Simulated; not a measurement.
Which is lower?

The two ends of one reaction step of C2H10AlNO, singlet (PBE0-D4/def2-TZVP).

A:

```
atom    x (Å)    y (Å)    z (Å)
 Al1  -0.0399   0.3742  -0.0690
  C2   1.6795   0.4300   0.8952
  C3  -0.0389  -0.2761  -1.9308
  O4  -1.2368   1.5705   0.3593
  H5  -0.6605  -1.4371   1.7466
  N6  -1.1352  -1.0314   0.9485
  H7   1.5584   0.6352   1.9648
  H8   2.3317   1.2181   0.5022
  H9   2.2427  -0.5059   0.8007
 H10   0.5146  -1.2156  -2.0458
 H11   0.4406   0.4434  -2.6041
 H12  -1.0492  -0.4389  -2.3229
 H13  -1.1945   2.4876   0.1014
 H14  -1.9166  -0.4720   1.2827
 H15  -1.4959  -1.7822   0.3711
```

B:

```json
{"atom": "Al1", "x (Å)": "-1.0650", "y (Å)": "0.1791", "z (Å)": "-0.3062"}
{"atom": "C2", "x (Å)": "1.8343", "y (Å)": "0.1853", "z (Å)": "1.2531"}
{"atom": "C3", "x (Å)": "-0.1045", "y (Å)": "-0.3145", "z (Å)": "-1.9259"}
{"atom": "O4", "x (Å)": "-1.3198", "y (Å)": "1.7933", "z (Å)": "0.1771"}
{"atom": "H5", "x (Å)": "1.1252", "y (Å)": "-0.6068", "z (Å)": "1.4995"}
{"atom": "N6", "x (Å)": "-1.8152", "y (Å)": "-1.0329", "z (Å)": "0.7372"}
{"atom": "H7", "x (Å)": "2.5841", "y (Å)": "0.2471", "z (Å)": "2.0416"}
{"atom": "H8", "x (Å)": "1.3114", "y (Å)": "1.1406", "z (Å)": "1.1868"}
{"atom": "H9", "x (Å)": "2.3235", "y (Å)": "-0.0379", "z (Å)": "0.3052"}
{"atom": "H10", "x (Å)": "0.2754", "y (Å)": "-1.3386", "z (Å)": "-1.8729"}
{"atom": "H11", "x (Å)": "0.7466", "y (Å)": "0.3461", "z (Å)": "-2.1127"}
{"atom": "H12", "x (Å)": "-0.7545", "y (Å)": "-0.2562", "z (Å)": "-2.8048"}
{"atom": "H13", "x (Å)": "-0.9997", "y (Å)": "2.5435", "z (Å)": "-0.3185"}
{"atom": "H14", "x (Å)": "-2.3587", "y (Å)": "-0.8217", "z (Å)": "1.5578"}
{"atom": "H15", "x (Å)": "-1.7831", "y (Å)": "-2.0264", "z (Å)": "0.5827"}
```

Program: an electronic-structure code. Basis: def2-TZVPP. Cores are frozen in the correlated methods. B3LYP uses VWN-RPA correlation.

(1) Which structure is lower at CCSD(T), and by how much? (To be estimated.)

(2) Do the other methods give the same order? (A judgement: the text doesn't fix the answer.)

No T1 diagnostic of these runs exceeds 0.011.

Results:

(1) The calculation gives: A, by 0.041 eV (electronic energy, against the other); a gap this small isn't resolved in one triple-zeta basis. By their contacts, A is C₂H₁₀AlNO ([CH3][Al]([CH3])([NH3])[OH]) and B is a complex of CH₆AlNO ([CH3][Al]([NH2])[OH]) + CH₄.

(2) The calculation gives: Not all: BLYP-D4, B3LYP-D4, BHLYP-D4, CAM-B3LYP-D4, B2PLYP, HF give the other order.

| method | E(B) − E(A) (eV) |
| --- | --- |
| SPW92 | 0.204 |
| PBE-D4 | 0.041 |
| BLYP-D4 | -0.086 |
| r2SCAN-D4 | 0.041 |
| B97M-V | 0.006 |
| PBE0-D4 | 0.085 |
| B3LYP-D4 | -0.042 |
| r2SCAN0-D4 | 0.072 |
| BHLYP-D4 | -0.005 |
| CAM-B3LYP-D4 | -0.012 |
| wB97X-V | 0.037 |
| wB97M-V | 0.037 |
| B2PLYP | -0.039 |
| PBE-QIDH | 0.091 |
| RPA on PBE | 0.024 |
| HF | -0.116 |
| MP2 | 0.026 |
| CCSD | 0.022 |
| CCSD(T) | 0.041 |

Labels in which every atom is bracketed show which atoms are joined, not bond orders.

For scale, one of the runs: CCSD(T)/def2-TZVPP, 306 basis functions, launched by `dft run in.yaml --threads 8 --pin off --events-out ev --progress --plain --max-ram 19148MiB`. The run took 3 min on 8 CPU threads of an Arm Neoverse V2 (shared host), with 11 GiB of host memory at its peak.
